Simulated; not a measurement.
The mendelevium ion Md3+, 98 electrons, occupied as [Xe] 4f14 5d10 5f12 6s1.5 6p6 6d0.5 (fractional occupations, a model configuration). Calculated with a radial shooting solver on a logarithmic mesh with Libxc functionals: Dirac Kohn-Sham, PBEsol, spin-unpolarised, spherical densities, point nucleus; open shells are shared between the two j in proportion to 2j + 1.

X-ray form factor f0, the Fourier transform of the density (f0(0) = 98):

sin(theta)/lambda (1/angstrom)  f0 (electrons)
0.05                                    97.110
0.1                                     94.596
0.15                                    90.855
0.2                                     86.378
0.25                                    81.613
0.3                                     76.892
0.4                                     68.298
0.5                                     61.157
0.6                                     55.299
0.8                                     46.297
1                                       39.691
1.25                                    33.442
1.5                                     28.432
2                                       20.776

The calculation behind this needed 0.28 s (wall time) on one thread (processor not recorded).
